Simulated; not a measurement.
Coherent X-ray form factor from a spherical all-electron density. All-electron calculation, non-relativistic Kohn-Sham, PBE, spin-unpolarised, spherical densities, point nucleus. Program: a radial shooting solver on a logarithmic mesh with Libxc functionals.

| sin(theta)/lambda (1/angstrom) | f0 (electrons) |
|---|---|
| 0.05 | 100.587 |
| 0.1 | 97.095 |
| 0.15 | 92.727 |
| 0.2 | 88.048 |
| 0.25 | 83.231 |
| 0.3 | 78.431 |
| 0.4 | 69.527 |
| 0.5 | 61.995 |
| 0.6 | 55.731 |
| 0.8 | 46.072 |
| 1 | 39.230 |
| 1.25 | 33.085 |
| 1.5 | 28.149 |
| 2 | 20.138 |

The species is in the configuration that NIST lists as its ground one. Which atom or ion scatters so?

Answer. The lawrencium ion Lr+, [Rn] 5f14 7s2. Extrapolating in s^2 from the first two rows gives f0(0) = 101.8, near the electron count 102; among species with that count, the fall with angle is slower the higher Z, and the table is that of Z = 103; from so few rows the species is fixed only to a neighbour or two.

The run behind this took 0.17 s on one thread (processor not recorded).
